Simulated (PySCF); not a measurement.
**One molecule, a ladder of functionals, a line**

Molecule: SMILES [SiH3][SiH2][SiH2]Br, BrH$_{7}$Si$_{3}$.

Bonds (- single, = double, # triple, : aromatic): Si1-Si2 2.346 Å, Si2-Si3 2.341 Å, Si3-Br4 2.237 Å. Si1 carries H5, H6, H7; Si2 carries H8, H9; Si3 carries H10, H11.

GIAO shieldings (ppm, equivalent atoms averaged) in PySCF 2.14.0 with density-fitted response routines on the PBE0-D3(BJ)/def2-SVP geometry, basis pcSseg-2, gas phase, non-relativistic:

```csv
functional,exact exchange (%),σ(Si3),σ(Br4)
BLYP,0,335.8,2689.0
BP86,0,348.9,2712.4
PBE,0,351.7,2714.1
B3LYP,20,351.0,2741.1
mPW1PW91,25,367.7,2773.2
BHandHLYP,50,373.2,2803.2
HF,100,413.8,2886.2
```

Task: Fit each shielding as a line in the percentage of exact exchange.

Result: σ(Si3) = 344.4 + 0.67 x (rms 6.1 ppm); σ(Br4) = 2709.1 + 1.82 x (rms 10.9 ppm). The functionals also differ in their semilocal parts, which the line can't hold; Hartree–Fock has no correlation at all.

Task: What does the line predict for PBE0 (25 %), and what does the run give?

Result: σ(Si3): 361.1 predicted, 369.9 computed; σ(Br4): 2754.6 predicted, 2775.9 computed ppm.

Timing: 8 timed runs behind this (inputs of 11 atoms) took 28 to 80 s of wall time each (median 67 s), on one thread of Arm Neoverse N1 or Intel Xeon 6975P-C. For example: BHandHLYP/pcSseg-2 NMR shielding, 28 s; BLYP/pcSseg-2 NMR shielding, 80 s. The times give a sense of scale, and aren't a controlled comparison. The hosts were shared with other jobs.
